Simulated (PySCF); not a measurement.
**Finite-field polarisability of Al⁻ (aluminium, charge -1)**

[Ne] 3s2 3p2, high-spin 3P determinant. Computed with PySCF 2.14 in aug-cc-pV(T+d)Z (6s5p4d2f, 55 functions), with the non-relativistic Hamiltonian (point nucleus). Frozen: [Ne]. Energy changes in a uniform field (μhartree):

```tsv
axis	F (au)	HF	MP2	CCSD	CCSD(T)
x	0.0011	-92.740	-82.253	-89.144	-89.577
x	0.0022	-370.980	-329.288	-356.604	-358.320
y	0.00075	-100.968	-88.773	-93.561	-93.356
y	0.0015	-405.970	-354.843	-374.977	-373.973
```

By symmetry the remaining axis equals y.

Derive α along x at CCSD(T) from the two fields.

With ΔE = −αF²/2 − γF⁴/24, α = −(16 ΔE(F) − ΔE(2F))/(6F²) = 148.1 bohr³.

And the mean polarisability at each level?

The components xx, yy, zz at CCSD(T) are 148.1, 331.8, 331.8, the third axis being equal by symmetry to one of the two computed. Means: HF 290.0, MP2 255.8, CCSD 270.7, CCSD(T) 270.5 bohr³.

The polarisability of an anion needs two sets of diffuse s and p functions; this basis lacks them, so these values show the method and not the converged property.
